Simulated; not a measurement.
Reactions of CH9BGeSi (`C[BH][GeH2][SiH3]`).

Computed with an electronic-structure code on PBE0-D4/def2-TZVP structures; ΔE is electronic, products minus reactants. CCSD(T)/CBS adds triple-zeta CCSD(T) − MP2 to the extrapolated MP2 energy (def2 sets, frozen cores). This one scheme is used for every species. DFT in def2-TZVPP. For Ge, Se outer-core shells are correlated without core-valence functions, which leaves a few kJ/mol of doubt a bond. Scalar relativity is left out up to krypton. One conformer a species, not always the lowest.

```
                                                                        reaction  CCSD(T)/CBS(def2) (kJ/mol)
          `C[BH][GeH2][SiH3]` + `FC#C[SiH3]` → `FC#[C][GeH2][SiH3]` + `CB[SiH3]`                          42
                `C[BH][GeH2][SiH3]` + `CC[SeH]` → `CC[Se][SiH3]` + `C[BH][GeH3]`                           ?
   `C[BH][GeH2][SiH3]` + `C[O][Ge][F]` → `[F][Ge][O][SiH3]` + `C[BH][GeH2][CH3]`                        -152
`C[BH][GeH2][SiH3]` + `C=[CH][AlH][F]` → `C[BH][GeH3]` + `C=[CH][Al]([F])[SiH3]`                          19
 `C[BH][GeH2][SiH3]` + `C[Si](O)(F)F` → `O[Si](F)(F)[SiH3]` + `C[BH][GeH2][CH3]`                          67
                     `C[BH][GeH2][SiH3]` + `FCF` → `F[CH](F)[GeH2][SiH3]` + `BC`                          42
     `C[BH][GeH2][SiH3]` + `C[CH2][GeH3]` → `C[CH2][GeH2][SiH3]` + `C[BH][GeH3]`                           ?
```

Question: Fill in the missing values. (Best estimate.)

Answer: the program gave: `C[BH][GeH2][SiH3]` + `CC[SeH]` → `CC[Se][SiH3]` + `C[BH][GeH3]`: -34.8 kJ/mol; `C[BH][GeH2][SiH3]` + `C[CH2][GeH3]` → `C[CH2][GeH2][SiH3]` + `C[BH][GeH3]`: +8.1 kJ/mol.

Largest T1 diagnostic: 0.015, for `C[O][Ge][F]`.

Wall times of runs on species here (5 to 14 atoms): PBE0-D4/def2-TZVPP single point (19 runs), 0.45 to 6 s each on 2 to 4 threads, plus one NVIDIA H100 GPU for one of the runs; PBE0-D4/def2-TZVP vibrational analysis (14 runs), 7 s to 9.3 min each on 2 to 4 threads, plus one NVIDIA H100 GPU for one of the runs. They ran on various AMD EPYC, Arm Neoverse and Intel Xeon processors (where recorded). Some hosts and some GPUs were shared, and the program was a development build.
